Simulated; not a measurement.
Coulomb parameter of the 4f shell of the samarium ion Sm+ in the model configuration [Xe] 4f5 6s1 6p1, as a second difference U = [E(n + 1) + E(n - 1) - 2 E(n)] / (1)^2 with all orbitals relaxed. "Bare": the charge of the atom changes with n. "Screened": the 6p shell takes up the change at fixed total charge, which measures U(4f,4f) + U(6p,6p) - 2 U(4f,6p). Method: Dirac Kohn-Sham, PBE, spin-unpolarised, spherical densities, finite nucleus; open shells are shared between the two j in proportion to 2j + 1; Fermi nuclear charge, rms radius 5.0819 fm; computed with a radial shooting solver on a logarithmic mesh with Libxc functionals. Estimate both.

Answer. U(bare) = 15.702 eV, U(screened by 6p) = 8.413 eV, against the Slater integral F0(4f,4f) = 27.623 eV with frozen orbitals.

Run times: 5 timed runs behind this took 0.15 to 0.17 s of wall time each (median 0.16 s), on one thread (processor not recorded).
